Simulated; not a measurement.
Saddle point of CH6ClNSi, closed shell (CH₆ClNSi ([CH3][SiH]([NH2])[Cl]) → CH₃ClSi ([CH2][SiH][Cl]) + NH₃ (still joined by a long Si–N bond); bonds formed: N2–H4; bonds broken: C3–H4; bonds weakened to dative contacts: Si1–N2), PBE0-D4/def2-TZVP structure:

| atom | x (Å) | y (Å) | z (Å) |
| --- | --- | --- | --- |
| Si1 | -0.5484 | 0.0940 | 0.6092 |
| N2 | 1.2239 | 0.4428 | 0.1036 |
| C3 | -0.7866 | -0.8617 | -0.8594 |
| H4 | 0.8050 | -0.3607 | -0.6848 |
| H5 | -0.4423 | -0.6052 | 1.9102 |
| Cl6 | -1.2977 | 1.9911 | 0.9890 |
| H7 | 1.9637 | 0.0843 | 0.6965 |
| H8 | 1.4641 | 1.3707 | -0.2304 |
| H9 | -1.1021 | -0.3274 | -1.7573 |
| H10 | -1.2795 | -1.8280 | -0.7765 |

Energies are electronic, without zero-point energy. Barriers and step energies count from the start structure reached by relaxing down the imaginary mode; all methods use the PBE0-D4 structures, on which another method's saddle can fall below an end. Computed with an electronic-structure code (basis: def2-TZVPP, with def2-QZVPP for the basis limit); correlated methods freeze the cores. B3LYP uses VWN-RPA correlation. Extrapolation: Hartree–Fock as exp(−7.88 √X), correlation as X^−2.97.

| method | barrier (kJ/mol) | step energy (kJ/mol) |
| --- | --- | --- |
| SPW92 | 238.7 | 221.1 |
| PBE-D4 | 254.8 | 223.5 |
| BLYP-D4 | ? | 226.1 |
| r2SCAN-D4 | 274.4 | 237.1 |
| B97M-V | 284.3 | 236.0 |
| PBE0-D4 | 275.7 | 236.8 |
| B3LYP-D4 | 283.7 | 237.5 |
| r2SCAN0-D4 | 287.2 | 244.5 |
| BHLYP-D4 | 307.9 | 251.5 |
| CAM-B3LYP-D4 | ? | 245.4 |
| wB97X-V | 294.9 | 246.8 |
| wB97M-V | 286.8 | 238.7 |
| B2PLYP | 288.4 | 240.2 |
| PBE-QIDH | 290.0 | 245.0 |
| RPA on PBE | ? | 237.4 |
| HF | 347.3 | 267.8 |
| MP2 | 286.8 | 240.3 |
| CCSD | 301.7 | 245.3 |
| CCSD(T) | 290.6 | 239.4 |

**Question.** Fill in the withheld barriers. (An estimate is asked for; the value comes from the calculation.)

**Answer.** By the calculation: CAM-B3LYP-D4 293.0; RPA on PBE 287.3; BLYP-D4 267.5 kJ/mol. Each is the energy of the saddle less that of the start structure, by the same method.

For comparison, the barrier by CCSD(T) at an estimated basis limit (MP2 extrapolated from triple and quadruple zeta, plus CCSD(T) − MP2 in triple zeta) is 290.8 kJ/mol.

The T1 diagnostic stays at or below 0.012.

Labels in which every atom is bracketed show which atoms are joined, not bond orders.

For scale, one of the runs: CCSD(T)/def2-TZVPP, 230 basis functions, launched by `dft run in.yaml --threads 4 --pin off --events-out ev --progress --plain --max-ram 9574MiB`. Time: 53 s of wall clock on 4 CPU threads of an Arm Neoverse V2; the host was shared. Peak host memory: 3.8 GiB.
